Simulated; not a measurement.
One change: `FC1=N[SiH2]1` becomes `[GeH3][C]1=N[SiH2]1`.

PBE0-D4/def2-TZVP geometries, multiplicity 1.

Scalar relativity is left out up to krypton.

```json
{"property": "zero-point energy (PBE0-D4/def2-TZVP) / kJ/mol", "`FC1=N[SiH2]1`": "75.5"}
{"property": "size of the dipole moment (ωB97M-V/def2-TZVPP) / D", "`FC1=N[SiH2]1`": "2.87"}
{"property": "ideal-gas entropy at 298 K and 1 bar (rigid rotor, harmonic PBE0-D4/def2-TZVP) / J/(mol·K)", "`FC1=N[SiH2]1`": "282"}
{"property": "HOMO energy (ωB97M-V/def2-TZVPP) / eV", "`FC1=N[SiH2]1`": "-9.80"}
{"property": "HOMO energy (PBE/def2-TZVPP) / eV", "`FC1=N[SiH2]1`": "-6.28"}
{"property": "HOMO–LUMO gap (B3LYP/def2-TZVPP) / eV", "`FC1=N[SiH2]1`": "6.00"}
```

Problem. Give the same properties after the change, and the shifts. (Estimate.)

Solution. Computed: 
```
                                                                                  property  `[GeH3][C]1=N[SiH2]1`  shift
                                            zero-point energy (PBE0-D4/def2-TZVP) / kJ/mol                  129.2   53.7
                                        size of the dipole moment (ωB97M-V/def2-TZVPP) / D                   1.80  -1.07
ideal-gas entropy at 298 K and 1 bar (rigid rotor, harmonic PBE0-D4/def2-TZVP) / J/(mol·K)                    336     54
                                                     HOMO energy (ωB97M-V/def2-TZVPP) / eV                  -8.43   1.37
                                                         HOMO energy (PBE/def2-TZVPP) / eV                  -5.30   0.98
                                                     HOMO–LUMO gap (B3LYP/def2-TZVPP) / eV                   4.88  -1.12
```

With PBE0 the HOMO rises by 1.20 eV and the LUMO rises by 0.06 eV, so the gap narrows by about 1.14 eV. PBE moves the HOMO by 0.98 eV and ωB97M-V by 1.37 eV. The zero-point energy changes by 53.7 kJ/mol with +9 modes. Dipoles are sizes alone; their direction can turn.

B3LYP here is the variant with VWN-RPA as its local correlation; programs differ in this.

Positive LUMOs are unbound, so they and the gaps depend on the basis.

Wall times of runs on species here (6 to 9 atoms): PBE0-D4/def2-TZVPP single point (2 runs), 1.6 to 4 s each; B97M-V/def2-TZVPP single point (2 runs), 4.6 to 8 s each; wB97M-V/def2-TZVPP single point (2 runs), 6 to 12 s each; PBE0-D4/def2-TZVP relaxation (2 runs), 15 to 44 s each; PBE0-D4/def2-TZVP vibrational analysis (2 runs), 50 s to 2.6 min each. They ran on 2 to 4 threads of AMD EPYC 7R32 (where recorded). Some hosts were shared, so the times are rough. The program was a development build.
